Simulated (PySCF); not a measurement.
**Structure from NMR data**

Molecular formula: C4H6F2O2Si. Simulated spectra:

$^{1}$H NMR (400 MHz, computed): δ 8.24 (s, 1H), 5.37 (s, 2H), 1.87 (s, 3H).

$^{13}$C{$^{1}$H} NMR (computed): δ 167.8 (C), 165.8 (CH), 80.3 (C), 12.3 (CH3).

[PySCF: shieldings: GIAO PBE0/pcSseg-1; GFN2-xTB geometry; no relativistic terms; no solvent; averaged over atoms made equivalent by symmetry, fast rotation or ring inversion; a single conformation]

Referencing at the same level of theory: $^{1}$H (31.72 ppm) and $^{13}$C (186.93 ppm) against TMS.

Task: Choose the structure that fits.
A. CC([SiH2]OC=O)=C(F)F
B. O=C(O)[C@@H]([SiH3])/C(F)=C\F
C. CO[SiH2]C(C=O)=C(F)F

Result: A. 

1. Rings plus π bonds: 2 (no ring in the answer).
2. 4 carbon signals for 4 carbons: no two carbons are equivalent.
3. Carbon types of the structure: 2 × C, 1 × CH, 1 × CH3, leaving 2 H on heteroatoms.
4. δC 167.8, 80.3: fully substituted alkene carbon.
5. δC 165.8: carbonyl carbon.
6. δC 12.3: allylic methyl carbon; a saturated carbon with 1 carbon neighbour and no heteroatom attached.
7. δH 8.24: hydrogen on a carbonyl carbon.
8. δH 1.87: hydrogen on an allylic methyl carbon; allylic position.

The others: O=C(O)[C@@H]([SiH3])/C(F)=C\F has carbons computed at 175.0, 164.0, 152.9, 34.8, with a different DEPT pattern; CO[SiH2]C(C=O)=C(F)F has carbons computed at 196.4, 181.4, 99.4, 55.7.

Splittings by $^{19}$F in the carbon and heteronuclear signals aren't shown, as no couplings were computed. Shifts are as computed. Against solution values, carbons near 30 ppm lie about +3 ppm off and those near 130 ppm about +5 ppm. Of 1211 compounds with measured shifts, 218 miss one by over three times the rms of a fit or turn the order of signals round; such compounds aren't used in these exercises. No couplings were computed; multiplicities are counted from neighbouring protons, with m where these are inequivalent, close in shift, in a saturated or five-membered ring or joined by F or P, and br s for small geminal =CH2 splittings.

Time and hardware: 3 timed runs behind this (PBE0/pcSseg-1 NMR shielding; inputs of 15 atoms) took 46 to 52 s of wall time each, on one thread of Arm Neoverse N1 (where recorded). Some hosts were shared with other jobs, which can slow a run.
